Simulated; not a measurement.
Results of a calculation; reference values are marked as such.
Ts0.5+, 116.5 electrons, occupied as [Rn] 5f14 6d10 7s2 7p(up 2.25, down 2.25) (fractional occupations, a model configuration). Level of theory: scalar-relativistic Kohn-Sham, r2SCAN, spin-polarised, spherical densities, finite nucleus; meta-GGA in the generalised Kohn-Sham scheme; Fermi nuclear charge, rms radius 6.13 fm (estimated from 0.836 A^(1/3) + 0.57 fm) (a radial shooting solver on a logarithmic mesh with Libxc functionals).

Radial electron density D(r) = 4 pi r^2 rho(r):

r (bohr)  D(r) (e/bohr)
0.001105          98.19
0.001296          111.4
0.001521          125.2
0.001771          138.6
0.002078          152.4
0.002439          165.3
0.002862          176.6
0.003332          185.0
0.00391           190.5
0.004588          191.9
0.005342          189.3
0.006268          182.8
0.007356          173.5
0.008633          163.8
0.01005           157.1
0.01179           156.1
0.01384           164.0
0.01611           180.5
0.01891           204.7
0.02219           229.7
0.02604           246.7
0.03031           248.6
0.03557           234.6
0.04174           212.3
0.0486            197.5
0.05703           201.2
0.06692           223.8
0.07853           246.6
0.09143           246.7
0.1073            218.7
0.1259            183.9
0.1466            172.5
0.172             186.9
0.2019            197.5
0.2369            174.4
0.2758            129.1
0.3236            91.61
0.3798            82.80
0.4421            86.72
0.5188            81.64
0.6088            64.58
0.7145            46.88
0.8318            35.63
0.9761            28.00
1.145             21.52
1.333             15.77
1.565             10.81
1.836             7.292
2.155             4.950
2.509             3.393
2.944             2.160
3.455             1.236
4.022            0.6290
4.72             0.2534
5.539           0.08016
6.5             0.01924
7.567          0.003718
8.88          0.0004681

D(r) has 5 maxima, at r = 0.00448, 0.0287, 0.0851, 0.199, 0.453 bohr, and minima at 0.0112, 0.0514, 0.144, 0.371 bohr, inside which lie 1.76, 10.41, 30.25, 62.68 electrons.

The run behind this took 0.43 s of wall time on one thread (processor not recorded).
